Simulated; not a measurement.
Reaction (formal exchange of groups at the Al–Cl bond): `[CH3][Al]([Cl])[Br]` + `[GaH2][CH]1CO1` → `[CH3][Al]([GaH2])[Br]` + `ClC1CO1`

Gas-phase electronic energies from the program, PBE0-D4/def2-TZVP geometries. CBS: MP2 limit from def2 TZ/QZ plus the TZ coupled-cluster correction, frozen cores. DFT in def2-TZVPP. For Br, Ga outer-core shells are correlated without core-valence functions, which leaves a few kJ/mol of doubt a bond. Scalar relativity is left out up to krypton.

`[CH3][Al]([Cl])[Br]`:

```xyz
7

C    -0.102    0.368    0.910
Al    0.102   -0.336   -0.875
Cl    0.724    0.889   -2.452
Br   -0.308   -2.490   -1.376
H    -0.433   -0.398    1.613
H     0.846    0.782    1.265
H    -0.829    1.185    0.915
```

`[GaH2][CH]1CO1`:

Z-matrix (Å, degrees):
```
C
C 1 1.476
O 1 1.443 2 57.4
Ga 1 1.969 2 119.8 3 103.2
H 1 1.090 2 114.6 3 -101.6
H 2 1.089 1 120.2 3 -104.0
H 2 1.088 1 118.6 3 104.6
H 4 1.570 1 121.0 2 143.1
H 4 1.568 1 117.0 2 -35.9
```

`[CH3][Al]([GaH2])[Br]`:

```xyz
9

C    -0.970   -1.232   -0.936
Al   -0.449    0.265    0.194
Ga    1.797    1.151    0.882
Br   -2.170    1.476    1.087
H    -1.586   -0.880   -1.769
H    -0.115   -1.774   -1.347
H    -1.582   -1.939   -0.366
H     2.524    0.669    2.197
H     2.550    2.265    0.057
```

`ClC1CO1`:

Z-matrix (Å, degrees):
```
C
C 1 1.452
O 1 1.384 2 60.5
Cl 1 1.755 2 120.2 3 106.1
H 1 1.085 2 122.6 3 -104.7
H 2 1.086 1 120.0 3 102.5
H 2 1.086 1 118.3 3 -103.0
```

| level | ΔE (kJ/mol) |
| --- | --- |
| PBE-D4 | 151.9 |
| RPA@PBE/def2-TZVPP | 168.5 |

What does CCSD(T)/CBS give? (An estimate is asked.)

The calculation gave: +177.8 kJ/mol. The listed levels differ from it by -25.9, -9.3 kJ/mol.

Largest T1 diagnostic among the species: 0.013.

From BLYP to BHLYP (50 % exact exchange), in def2-TZVPP and without D4, ΔE moves by +15.0 kJ/mol. Leaving LDA and LC-ωPBE aside and taking each functional with its dispersion term where it has one, the values, not all of them listed here, spread over 23.2 kJ/mol, from PBE-D4 to BHLYP-D4.

CCSD(T)/CBS has its own doubt, a few kJ/mol and more with outer-core shells, so smaller differences from it don't rank the levels.

Wall-clock times of runs on species here (7 to 9 atoms): LC-wPBE/def2-TZVPP single point (3 runs), 1.2 to 4.7 s each on 2 to 4 threads; PBE0-D4/def2-TZVPP single point (4 runs), 1.5 to 6.5 s each on 2 to 4 threads; PBE0-D4/def2-TZVP relaxation (4 runs), 11 s to 1.7 min each on 2 to 4 threads, plus one NVIDIA H100 GPU for one of the runs; PBE0-D4/def2-TZVP vibrational analysis (4 runs), 45 s to 3.4 min each on 2 to 4 threads, plus one NVIDIA H100 GPU for one of the runs. They ran on AMD EPYC 7R13 or Arm Neoverse V2 (where recorded). Some hosts and some GPUs were shared, and the program was a development build.
